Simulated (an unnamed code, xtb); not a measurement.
# Relative energy of two isomers of C5H4BN

We compare I, `N#CB1C=CC=C1`, a singlet, with II, `N#CC1=CC=CB1`, a singlet. Both are isolated molecules in the gas phase, relaxed with PBE0-D3(BJ)/def2-SVP.

Quicker runs give these differences E(II) − E(I): GFN2-xTB −9.6 kcal/mol; HF/STO-3G +11.6 kcal/mol (at GFN2-xTB geometries); r2SCAN-D4/def2-SVP +10.3 kcal/mol (at GFN2-xTB geometries).

Problem. Which of the two would you expect CCSD(T)/def2-SVP + ΔMP2/def2-TZVPP electronic energies to favour?

Solution. Structure I; the calculation gives E(II) − E(I) = +11.7 kcal/mol.

Level by level:

```tsv
level	geometry	E(II) − E(I) (kcal/mol)	departure from the last row (kcal/mol)	job, with rough time for the two
GFN2-xTB	GFN2-xTB	−9.6	−21.3	optimisation
HF/STO-3G	GFN2-xTB	+11.6	−0.1	single point, 3 s
r2SCAN-D4/def2-SVP	GFN2-xTB	+10.3	−1.4	single point, 12 s
PBE0-D3(BJ)/def2-SVP	PBE0-D3(BJ)/def2-SVP	+10.1	−1.6	optimisation, 1.8 min
HF/def2-SVP	PBE0-D3(BJ)/def2-SVP	+10.8	−0.9	part of the CCSD(T) run
MP2/def2-SVP	PBE0-D3(BJ)/def2-SVP	+11.1	−0.6	part of the CCSD(T) run
CCSD(T)/def2-SVP	PBE0-D3(BJ)/def2-SVP	+11.2	−0.5	single point
CCSD(T)/def2-SVP + ΔMP2/def2-TZVPP	PBE0-D3(BJ)/def2-SVP	+11.7		single point, 2.9 min
```

As drawn, II has 1 C–C, 1 B–H in place of 1 C–B, 1 C–H.

GFN2-xTB puts the two in the other order. The largest departure from CCSD(T)/def2-SVP + ΔMP2/def2-TZVPP is that of GFN2-xTB, 21.3 kcal/mol. The last row adds to CCSD(T) the change of the MP2 difference between the two basis sets, here +0.5 kcal/mol.

With thermal terms from frequencies at re-optimised GFN2-xTB minima (ideal gas, soft modes damped towards free rotors, one conformer each, 298.15 K, 1 atm): the zero-point term adds −1.0 kcal/mol; ΔH is +10.7 and ΔG +10.5 kcal/mol.

The correlated steps freeze 7 core orbitals. Run with the unnamed code, xtb 6.7.1; the last row on 2 threads of Intel(R) Xeon(R) Processor @ 2.50GHz (Skylake/Cascade Lake) on a shared host.
